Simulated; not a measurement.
All-electron atom: Fr80+ in [He] 2s1 2p3 3d1 (not the ground configuration).

All-electron calculation, scalar-relativistic Kohn-Sham, PBE, spin-polarised, spherical densities, point nucleus; open shells are filled with parallel spins first (spin-orbit coupling, left out, can overturn this in heavy ions). Program: a radial shooting solver on a logarithmic mesh with Libxc functionals.

Energy parts (hartree):
total: -12698.4219
kinetic: 15643.6049
electron-nucleus: -28713.8623
Hartree: 495.5224
exchange-correlation: -123.6868

Orbitals (lengths in bohr, moments of r in powers of bohr; r(90%) holds 90 % of the orbital's charge):
| orbital | occ. | eigenvalue (hartree) | r(90%) |
|---|---|---|---|
| 1s up | 1 | -4086.264 | 0.0272 |
| 1s down | 1 | -4082.665 | 0.0271 |
| 2s up | 1 | -1000.326 | 0.0938 |
| 2p up | 3 | -899.0782 | 0.0894 |
| 3s up | 0 | -419.6437 | 0.209 |
| 3p up | 0 | -389.9016 | 0.211 |
| 3d up | 1 | -371.6976 | 0.189 |

The highest occupied level is 3d up at -10114.4 eV. The configuration is held as typed, so some empty levels lie below it. Spin moment in Bohr magnetons: 5.

Time and hardware: the calculation behind this took 0.1 s of wall time on one thread (processor not recorded).
